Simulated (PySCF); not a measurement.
Choosing a molecule for a target property.

Species are written as SMILES; each is one conformer at its optimised geometry, gas phase, non-relativistic unless stated. Electronic properties by PySCF.

The conformers computed, where there is a choice (atom-mapped SMILES and torsion angles):
- `[PH2:1][PH2:2]`: H–P1–P2–H 180°, H–P1–P2–H 87°
- `[CH:1]#[C:2][CH2:3][CH2:4][C@H:5]([CH3:6])[C:7](=[O:8])[O:9][CH3:10]`: C2–C3–C4–C5 62°, C3–C4–C5–C6 -174°, C4–C5–C7–O8 29°, C5–C7–O9–C10 -177°
- `[OH:1][CH:2]([C:3]([F:4])([F:5])[F:6])[C:7]([F:8])([F:9])[F:10]`: O1–C2–C3–F4 -166°, O1–C2–C7–F8 -175°, H–O1–C2–C3 56°
- `[F:1][CH2:2][Si@H:3]([Cl:4])[C:5]1=[C:6]([Cl:7])[CH2:8][CH2:9]1`: F1–C2–Si3–Cl4 178°, C2–Si3–C5–C6 -96°
- `[CH3:1][CH:2]([CH3:3])[O:4][C@@H:5]1[CH2:6][CH:7]=[CH:8][C:9]1=[O:10]`: C1–C2–O4–C5 -153°, C2–O4–C5–C6 -169°

(1) Wanted: smallest rotational constant above 0.8 GHz (GFN2-xTB) and HOMO–LUMO gap above 7.6 eV (PBE0/pcSseg-1), at GFN2-xTB geometries. Which candidate meets both?
A. `PP` (P2H4)
B. `OC(C(F)(F)F)C(F)(F)F` (C3H2F6O)
C. `C#CCC[C@H](C)C(=O)OC` (C8H12O2)
D. `FC[Si@H](Cl)C1=C(Cl)CC1` (C5H7Cl2FSi)

(2) Wanted: dipole moment between 1.6 D and 2 D (PBE0/pcSseg-1) and HOMO energy below -6.7 eV (PBE0/pcSseg-1), at GFN2-xTB geometries. Which candidate meets both?
A. `CC(C)O[C@@H]1CC=CC1=O` (C8H12O2)
B. `OC(C(F)(F)F)C(F)(F)F` (C3H2F6O)
C. `FC[Si@H](Cl)C1=C(Cl)CC1` (C5H7Cl2FSi)
D. `C#CCC[C@H](C)C(=O)OC` (C8H12O2)
E. `PP` (P2H4)

Answers

(1) B. Computed values:
| species | smallest rotational constant | HOMO–LUMO gap |
| --- | --- | --- |
| FC[Si@H](Cl)C1=C(Cl)CC1 (C5H7Cl2FSi) | 0.503 GHz | 6.48 eV |
| C#CCC[C@H](C)C(=O)OC (C8H12O2) | 0.747 GHz | 8.04 eV |
| OC(C(F)(F)F)C(F)(F)F (C3H2F6O) | 0.936 GHz | 10.13 eV |
| PP (P2H4) | 6.185 GHz | 7.07 eV |

(2) C. Computed values:
```
                             species  dipole moment  HOMO energy
                           PP (P2H4)         0.00 D     -6.82 eV
      C#CCC[C@H](C)C(=O)OC (C8H12O2)         1.43 D     -7.71 eV
FC[Si@H](Cl)C1=C(Cl)CC1 (C5H7Cl2FSi)         1.80 D     -7.38 eV
      OC(C(F)(F)F)C(F)(F)F (C3H2F6O)         2.58 D     -9.47 eV
     CC(C)O[C@@H]1CC=CC1=O (C8H12O2)         2.80 D     -6.65 eV
```

Run times: 5 timed runs behind this (PBE0/pcSseg-1 NMR shielding; inputs of 6 to 22 atoms) took 2.6 s to 2.1 min of wall time each (median 48 s), on one thread of Arm Neoverse V1 or Intel Xeon at 2.5 GHz (where recorded). Some hosts were shared, so the times are rough.
